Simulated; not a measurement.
C3H6O3, charge +2, singlet, at a GFN2-xTB geometry of the parent state (a state made from the parent by changing its charge); SVWN5/def2-SVP.

The program was given this input:
Input:
```yaml
crystal:
  periodic: [false, false, false]
  atoms:
    - {symbol: C, position_ang: [2.33990285, 0.02941708, 0.04714786]}
    - {symbol: O, position_ang: [1.11216933, -0.60569714, 0.10534414]}
    - {symbol: C, position_ang: [-0.00671483, 0.13926615, -0.00330296]}
    - {symbol: O, position_ang: [-0.06143046, 1.31624464, -0.13731416]}
    - {symbol: O, position_ang: [-1.05132865, -0.71099533, 0.06388082]}
    - {symbol: C, position_ang: [-2.33179129, -0.19795586, -0.04238490]}
    - {symbol: H, position_ang: [2.26312278, 1.10441969, 0.25431416]}
    - {symbol: H, position_ang: [3.01653692, -0.51791034, 0.72250398]}
    - {symbol: H, position_ang: [2.79796641, -0.10367022, -0.95399900]}
    - {symbol: H, position_ang: [-2.97741663, -0.80963811, 0.60763019]}
    - {symbol: H, position_ang: [-2.73616648, -0.37301836, -1.06006036]}
    - {symbol: H, position_ang: [-2.36770519, 0.87903572, 0.16556459]}
basis:
  gaussian:
    orbitals: def2-SVP
hamiltonian:
  xc: {name: SVWN5}
total_charge: 2
```

What the program printed (banner, timings and long lists left out):

```
Functional definition: SVWN5
1251 factors; their error is unknown
mean field evaluation 1: about -9222.8012 eV, gradient 9.9e1 eV
mean field evaluation 2: about -9171.0072 eV, gradient 1.7e2 eV
mean field evaluation 4: about -9241.2125 eV, gradient 2.7e1 eV
mean field evaluation 8: about -9228.7522 eV, gradient 6.4e1 eV
mean field evaluation 16: about -9243.1927 eV, gradient 1.7e-1 eV
mean field evaluation 32: about -9242.8845 eV, gradient 2.0e-3 eV
mean field evaluation 64: about -9242.3397 eV, gradient 2.6e-5 eV
mean field -9243.19273143 eV, -339.6810676192 hartree, gradient 1.7e-5 eV, S^2 0.000000; 6 other end points of the search recorded, 0 dependent functions left out
reference -9243.19275913 eV, -339.6810686369 hartree; 23, 23 occupied and 91, 91 virtual orbitals, 1251 factors
Total energy: -9243.19275913 eV, -339.6810686369 hartree
```
